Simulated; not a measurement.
Values are calculated unless marked as measured or tabulated.
Species: Np. Configuration: [Rn] 5f5 7s2 (not the ground configuration).

Level of theory: Dirac Kohn-Sham, PBE, spin-unpolarised, spherical densities, finite nucleus; open shells fill j = l - 1/2 first; Fermi nuclear charge, rms radius 5.7436 fm (a radial shooting solver on a logarithmic mesh with Libxc functionals).

Energy parts (hartree):
part                       energy
total                 -28860.1197
kinetic                35497.0499
electron-nucleus      -74630.7968
Hartree                10761.9431
exchange-correlation    -488.3159

Orbitals (lengths in bohr, moments of r in powers of bohr; r(90%) holds 90 % of the orbital's charge):
orbital  occ.  eigenvalue (hartree)      <r>   <1/r>  r(90%)  small-component weight
1s1/2       2             -4363.273  0.01344   124.8  0.0249                1.30e-01
2s1/2       2             -818.1995  0.05562   31.65  0.0881                3.08e-02
2p1/2       2             -790.1237  0.04494   31.64  0.0762                3.10e-02
2p3/2       4             -641.7061  0.05531   23.08  0.0899                2.61e-02
3s1/2       2             -207.1713   0.1448   11.51   0.214                1.06e-02
3p1/2       2             -194.2002   0.1359   11.42   0.206                1.06e-02
3p3/2       4             -159.9078   0.1546   9.158   0.232                9.13e-03
3d3/2       4             -139.1183   0.1332   9.062   0.207                9.02e-03
3d5/2       6             -132.1994   0.1387   8.610   0.214                8.66e-03
4s1/2       2             -53.02400   0.3146   4.934   0.451                3.86e-03
4p1/2       2             -47.12058   0.3126   4.827   0.453                3.76e-03
4p3/2       4             -38.13215   0.3493   4.049   0.505                3.21e-03
4d3/2       4             -28.66737   0.3456   3.870   0.512                3.00e-03
4d5/2       6             -27.01900   0.3566   3.712   0.527                2.86e-03
4f5/2       6             -14.57468   0.3448   3.449   0.534                2.52e-03
4f7/2       8             -14.14114   0.3502   3.389   0.542                2.47e-03
5s1/2       2             -11.72463   0.6542   2.195   0.923                1.25e-03
5p1/2       2              -9.40914   0.6795   2.084   0.967                1.16e-03
5p3/2       4              -7.25833   0.7590   1.794    1.08                9.64e-04
5d3/2       4              -3.85492   0.8489   1.571    1.24                7.67e-04
5d5/2       6              -3.53610   0.8773   1.510    1.28                7.24e-04
6s1/2       2              -1.71128    1.456  0.9155    2.07                2.98e-04
6p1/2       2              -1.05066    1.636  0.8056    2.36                2.34e-04
6p3/2       4              -0.71607    1.895  0.6805    2.76                1.74e-04
7s1/2       2              -0.14005    4.199  0.2981    6.19                3.23e-05
5f5/2       5              -0.05514    1.525  0.9183    2.57                2.97e-04
5f7/2       0              -0.02371    1.630  0.8784    2.79                2.76e-04

The highest occupied level is 5f5/2 at -1.501 eV. Summed over all electrons, <r^2> = 100.5 bohr^2, which gives a Langevin (diamagnetic) susceptibility term of -79.6 x 10^-6 cm^3/mol. The density falls to 0.001 e/bohr^3 at r = 5.29 bohr. The electron density at the nucleus is 6.755e+06 e/bohr^3.

Cost: the calculation behind this took 0.2 s of wall time on one thread (processor not recorded).
